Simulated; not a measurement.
All-electron atom: the indium ion In32+ in [Ne] 3p5 4s2 (not the ground configuration).

Method: non-relativistic Kohn-Sham, PBEsol, spin-polarised, spherical densities, point nucleus; open shells are filled with parallel spins first (spin-orbit coupling, left out, can overturn this in heavy ions); relativity is left out, which matters for an element this heavy; computed with a radial shooting solver on a logarithmic mesh with Libxc functionals.

Energy parts (eV):
| part | energy |
|---|---|
| total | -133216.119 |
| kinetic | 133193.431 |
| electron-nucleus | -284831.327 |
| Hartree | 20989.312 |
| exchange-correlation | -2567.535 |

Orbitals (lengths in bohr, moments of r in powers of bohr; r(90%) holds 90 % of the orbital's charge):
| orbital | occ. | eigenvalue (eV) | r(90%) | <1/r> |
|---|---|---|---|---|
| 1s up | 1 | -28546.30 | 0.0552 | 48.46 |
| 1s down | 1 | -28544.28 | 0.0552 | 48.46 |
| 2s up | 1 | -5620.953 | 0.203 | 11.20 |
| 2s down | 1 | -5619.355 | 0.203 | 11.20 |
| 2p up | 3 | -5381.434 | 0.183 | 11.18 |
| 2p down | 3 | -5379.252 | 0.183 | 11.18 |
| 3p up | 3 | -2045.246 | 0.455 | 4.492 |
| 3p down | 2 | -2038.614 | 0.456 | 4.489 |
| 4s up | 1 | -1098.211 | 0.856 | 2.389 |
| 4s down | 1 | -1096.936 | 0.857 | 2.386 |

The highest occupied level is 4s down at -1096.9 eV. Spin moment in Bohr magnetons: 1. The electron density at the nucleus is 8.18e+04 e/bohr^3. The density falls to 0.001 e/bohr^3 at r = 1.30 bohr. The spin density at the nucleus is -2.510 e/bohr^3 (1s -3.157, 2s -0.351, 4s 0.997). Virial ratio -V/T = 2.00017.

Timing: the calculation behind this needed 0.08 s (wall time) on one thread (processor not recorded).
